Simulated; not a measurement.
Species: the actinium ion Ac82+. Configuration: [He] 2s2 2p3.

Method: Dirac Kohn-Sham, relativistic LDA (MacDonald-Vosko exchange, VWN5 correlation), spin-unpolarised, spherical densities, finite nucleus; open shells fill j = l - 1/2 first; Fermi nuclear charge, rms radius 5.6697 fm; computed with a radial shooting solver on a logarithmic mesh with Libxc functionals.

Energy parts (eV):
| part | energy |
|---|---|
| total | -384412.58 |
| kinetic | 501153.83 |
| electron-nucleus | -899460.96 |
| Hartree | 16082.62 |
| exchange-correlation | -2188.06 |

Orbitals (lengths in bohr, moments of r in powers of bohr; r(max) is where P^2 peaks; r(90%) holds 90 % of the orbital's charge):
| orbital | occ. | eigenvalue (eV) | <r^2> | r(max) | r(90%) | <1/r> | small-component weight |
|---|---|---|---|---|---|---|---|
| 1s1/2 | 2 | -115757.2 | 0.0002890 | 0.008661 | 0.0265 | 115.1 | 1.17e-01 |
| 2s1/2 | 2 | -28361.71 | 0.004067 | 0.05050 | 0.0915 | 29.76 | 2.88e-02 |
| 2p1/2 | 2 | -27937.55 | 0.002786 | 0.03614 | 0.0790 | 29.62 | 2.87e-02 |
| 2p3/2 | 1 | -24516.02 | 0.003831 | 0.04430 | 0.0909 | 22.54 | 2.50e-02 |

The highest occupied level is 2p3/2 at -24516 eV. The density falls to 0.001 e/bohr^3 at r = 0.25 bohr. The electron density at the nucleus is 4.588e+06 e/bohr^3. For comparison, the ionisation energy in NIST's Atomic Spectra Database is 24760 eV (theoretical). In exact Kohn-Sham theory the highest level is minus the ionisation energy, but local and semilocal functionals leave it too shallow, through self-interaction and a potential that decays too fast; potentials with the right tail come closer.

Beside tabulated values, note that spin-unpolarised runs miss the spin-polarisation part of the exchange energy of open shells.

The run behind this took 0.03 s of wall time on one thread (processor not recorded).
